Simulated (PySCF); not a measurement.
Order these species by their calculated properties.

Species are written as SMILES; each is one conformer at its optimised geometry, gas phase, non-relativistic unless stated; the electronic structure was computed with PySCF and density fitting.

Dipoles, sizes and rotational constants follow the conformer. The torsions of the flexible species, by atom-mapped SMILES:
- `[O:1]=[C:2]([Cl:3])[CH:4]=[C:5]([SiH3:6])[SiH3:7]`: O1–C2–C4–C5 0°
- `[OH:1][SiH2:2][CH:3]1[CH:4]=[CH:5]1`: O1–Si2–C3–C4 -150°, H–O1–Si2–C3 180°
- `[CH3:1][SiH2:2][P:3]([CH3:4])[CH3:5]`: C1–Si2–P3–C4 75°
- `[CH2:1]=[C:2]1[O:3][SiH2:4][C:5]([F:6])=[CH:7][C@@H:8]1[OH:9]`: H–O9–C8–C7 51°
- `[F:1][C:2]([F:3])([F:4])[c:5]1[cH:6][s:7][n:8][n:9]1`: F1–C2–C5–C6 120°
- `[F:1][c:2]1[n:3][s:4][c:5]([CH:6]([F:7])[F:8])[n:9]1`: S4–C5–C6–F7 -59°

The conformers of `[SiH3]P1CCOCC1` aren't listed.

Question: Rank by dipole moment, highest first (B3LYP/def2-SVPD at GFN2-xTB geometries).
A. `CP(C)[SiH2]C`
B. `O[SiH2]C1C=C1`
C. `O=C(Cl)C=C([SiH3])[SiH3]`
D. `C=C1O[SiH2]C(F)=C[C@@H]1O`
E. `FC(F)(F)c1csnn1`

Answer: E (3.86 D), C (2.43 D), D (1.91 D), A (0.97 D), B (0.66 D).

By how much do the two ends of that ranking differ?

By 3.20 D, between `FC(F)(F)c1csnn1` and `O[SiH2]C1C=C1`.

Question: Rank by lowest singlet excitation, lowest first (TDDFT B3LYP/def2-SVPD at GFN2-xTB geometries).
A. `C[SiH2]P(C)C`
B. `O[SiH2]C1C=C1`
C. `C=C1O[SiH2]C(F)=C[C@@H]1O`
D. `[SiH3]P1CCOCC1`
E. `C(c1csnn1)(F)(F)F`
F. `FC1=NSC(C(F)F)=N1`

Answer: E (4.04 eV), C (4.85 eV), F (5.10 eV), A (5.45 eV), B (5.59 eV), D (5.73 eV).

By how much do the two ends of that ranking differ?

By 1.69 eV, between `[SiH3]P1CCOCC1` and `FC(F)(F)c1csnn1`.

Question: Rank by HOMO–LUMO gap, lowest first (B3LYP/def2-SVPD at GFN2-xTB geometries).
A. `FC(F)(F)c1csnn1`
B. `C=C1O[SiH2]C(F)=C[C@@H]1O`
C. `[SiH3]P1CCOCC1`
D. `O=C(Cl)C=C([SiH3])[SiH3]`
E. `O[SiH2]C1C=C1`
F. `n1c(F)nsc1C(F)F`

Answer: D (5.25 eV), A (5.39 eV), B (5.55 eV), F (5.68 eV), E (6.26 eV), C (6.55 eV).

Give the two extremes of that set in kcal/mol.

`O=C(Cl)C=C([SiH3])[SiH3]`: 121 kcal/mol; `[SiH3]P1CCOCC1`: 151 kcal/mol.

Question: Rank by electronic spatial extent ⟨r²⟩ about the centre of nuclear charge, lowest first (B3LYP/def2-SVPD at GFN2-xTB geometries).
A. `Fc1nsc(C(F)F)n1`
B. `O=C(Cl)C=C([SiH3])[SiH3]`
C. `C[SiH2]P(C)C`
D. `C=C1O[SiH2]C(F)=C[C@@H]1O`
E. `FC(F)(F)c1csnn1`
F. `O[SiH2]C1C=C1`

Answer: F (597 bohr²), C (881 bohr²), D (1237 bohr²), E (1285 bohr²), A (1323 bohr²), B (1738 bohr²).

Question: Rank by lowest triplet excitation (Tamm–Dancoff), lowest first (TDA B3LYP/def2-SVPD at GFN2-xTB geometries).
A. `C=C1O[SiH2]C(F)=C[C@@H]1O`
B. `FC1=NSC(C(F)F)=N1`
C. `C[SiH2]P(C)C`
D. `FC(F)(F)c1csnn1`

Answer: D (3.34 eV), B (3.66 eV), A (3.88 eV), C (4.82 eV).

Give the two extremes of that set in kJ/mol.

`FC(F)(F)c1csnn1`: 323 kJ/mol; `C[SiH2]P(C)C`: 465 kJ/mol.

Question: Rank by HOMO energy, highest first (B3LYP/def2-SVPD at GFN2-xTB geometries).
A. `C=C1O[SiH2]C(F)=C[C@@H]1O`
B. `FC1=NSC(C(F)F)=N1`
C. `FC(F)(F)C1=CSN=N1`
D. `[SiH3]P1CCOCC1`
E. `C[SiH2]P(C)C`

Answer: E (-6.25 eV), D (-6.54 eV), A (-6.74 eV), C (-7.88 eV), B (-8.29 eV).

By how much do the two ends of that ranking differ?

By 2.04 eV, between `C[SiH2]P(C)C` and `Fc1nsc(C(F)F)n1`.

Time and hardware: 7 timed runs behind this (TDDFT B3LYP/def2-SVPD; inputs of 10 to 18 atoms) took 14 to 96 s of wall time each (median 48 s), on one thread of Arm Neoverse V1 or Arm Neoverse V2 (where recorded). Some hosts were shared, so the times are rough.
